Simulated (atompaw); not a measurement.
**Logarithmic derivatives: Cr, PAW (atompaw)**

```
Element                 : chromium (Cr)
Generator               : atompaw 4.2.0.5
Type                    : PAW
Functional              : PBE
Relativity              : scalar-relativistic
Frozen core             : [Ar]
Valence charge          : 6
Reference configuration : 3d3 4s0 4p0 (charge +3)
Partial waves           : 4s (bound, empty): rc 3.00 bohr; 4s channel at 0.9 Ry: rc 3.00 bohr; 4p (bound, empty): rc 3.00 bohr; 4p channel at 2.15 Ry: rc 3.00 bohr; 3d (bound): rc 1.85 bohr; 3d channel at -2.25 Ry: rc 1.85 bohr
Local potential         : ultrasoft scheme with l = 3 at -0.5 Ry, radius 2.05 bohr
Core correction         : smooth core density matched at 2.35 bohr
Augmentation charge     : besselshape compensation charge, radius 2.55 bohr; PAW radius 3.00 bohr; waves and projectors: custom polynom2 7 10 vanderbiltortho
```

The phase is arctan(r·u′/u) with u = r·R(r), unwrapped; energies in Ry, scanned from -5 to 5 Ry. A pole is an energy at which the radial function vanishes at the test radius. The pseudo phase is shifted by a multiple of π to meet the all-electron one at the reference energy, and phase errors are pseudo minus all-electron; the curves can meet again beyond the range given. Levels narrower than the energy grid can be missing from the lists of poles.

Task: For each channel, where are the poles, and over which energies does the pseudopotential scatter like the atom?

Result:

```tsv
channel	radius (bohr)	reference energy (Ry)	poles, all-electron	poles, pseudo	unbroken range about the reference energy with phases within 0.05 rad	phase error 1 Ry above the reference energy (rad)
s	3.01	-2.13	-1.29, 4.71	-1.32, 0.34, 4.82	below 0.1	-0.009
p	3.01	-1.66	-0.49	-0.52, 3.45	below 2.8	-0.004
d	3.01	-2.88	-2.83, 0.87	-2.83, 1.10	below -0.8	+0.000
```

Phases in the p channel:

| E (Ry) | all-electron | pseudo |
| --- | --- | --- |
| -5.00 | 1.375 | 1.372 |
| -4.52 | 1.355 | 1.352 |
| -4.04 | 1.329 | 1.325 |
| -3.56 | 1.289 | 1.285 |
| -3.08 | 1.223 | 1.219 |
| -2.60 | 1.085 | 1.080 |
| -2.12 | 0.628 | 0.622 |
| -1.64 | -0.832 | -0.832 |
| -1.16 | -1.371 | -1.374 |
| -0.68 | -1.533 | -1.537 |
| -0.20 | -1.620 | -1.626 |
| 0.28 | -1.690 | -1.697 |
| 0.76 | -1.767 | -1.777 |
| 1.24 | -1.887 | -1.899 |
| 1.72 | -2.169 | -2.180 |
| 2.20 | -3.201 | -3.201 |
| 2.68 | -4.187 | -4.226 |
| 3.16 | -4.451 | -4.543 |
| 3.64 | -4.558 | -4.985 |
| 4.12 | -4.618 | -7.527 |
| 4.60 | -4.659 | -7.688 |

Time and hardware: the atompaw run behind this needed 1 s of wall time on one thread (processor not recorded).
